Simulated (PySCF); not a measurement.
Vertical excitation energies

Compound: C2H7NSi.
Structure used (GFN2-xTB), in Å, numbered top down from 1:
```
atom  x, y, z in Å
C1    -2.033   -0.083    0.090
N2    -0.670    0.068    0.488
C3     0.265   -0.058   -0.343
Si4    2.061    0.145    0.198
H5    -2.562    0.841    0.330
H6    -2.476   -0.880    0.688
H7    -2.158   -0.312   -0.979
H8     0.050   -0.289   -1.403
H9     2.119    0.436    1.624
H10    2.766   -1.100   -0.124
H11    2.645    1.232   -0.595
```

Computed, not measured: TDDFT PBE0/def2-SVPD, vertical, gas phase, core orbitals frozen in the response in PySCF 2.14.0, density-fitted response routines.

```
state  E (eV)  λ (nm)       f  main configurations (H = HOMO, L = LUMO)
   S1    4.38   283.0  0.0022                                 H→L (99%)
   S2    6.43   192.8   0.047                               H→L+1 (96%)
   S3    7.03   176.3  0.0017                               H→L+3 (92%)
   S4    7.14   173.6   0.044                               H→L+2 (88%)
   S5    7.29   170.0  0.0001     H-2→L (68%), H-3→L (18%), H→L+5 (11%)
   S6    7.34   169.0   0.047                               H→L+4 (84%)
   S7    7.39   167.7  0.0096                   H→L+5 (86%), H-2→L (8%)
   S8    7.41   167.3   0.388                   H-1→L (69%), H→L+2 (8%)
```

Triplets, Tamm–Dancoff:

```json
{"state": "T1", "E (eV)": "3.51", "λ (nm)": "352.8", "main configurations (H = HOMO, L = LUMO)": "H→L (98%)"}
{"state": "T2", "E (eV)": "4.73", "λ (nm)": "262.4", "main configurations (H = HOMO, L = LUMO)": "H-1→L (89%)"}
{"state": "T3", "E (eV)": "6.20", "λ (nm)": "199.9", "main configurations (H = HOMO, L = LUMO)": "H→L+1 (95%)"}
```

The lowest singlet comes at 283 nm (423 kJ/mol) in the ultraviolet; it is very weak; its leading configuration is HOMO→LUMO (99%). The strongest level in the table is S8 at 7.41 eV (167 nm, f = 0.388). It is the last of those listed, so stronger ones may follow. Löwdin shares by element: HOMO nitrogen 54%, carbon 26%, hydrogen 8% or more; LUMO nitrogen 36%, carbon 33% or more, silicon 11%, hydrogen 6% or more. The oscillator strengths of these states sum to 0.539; summed over the whole spectrum of an exact calculation they would give the number of electrons, 40 (Thomas–Reiche–Kuhn). The listed states span 3.03 eV, and the widest gap between neighbours is 2.05 eV (S1 to S2). Of the 8 states listed, 4 reach f = 0.01 and 1 stays under 0.0005. The window holds the lowest 8 singlets.

Time and hardware: the TDDFT PBE0/def2-SVPD run behind this (11 atoms in its input) took 9.3 s of wall time on one thread (processor not recorded).
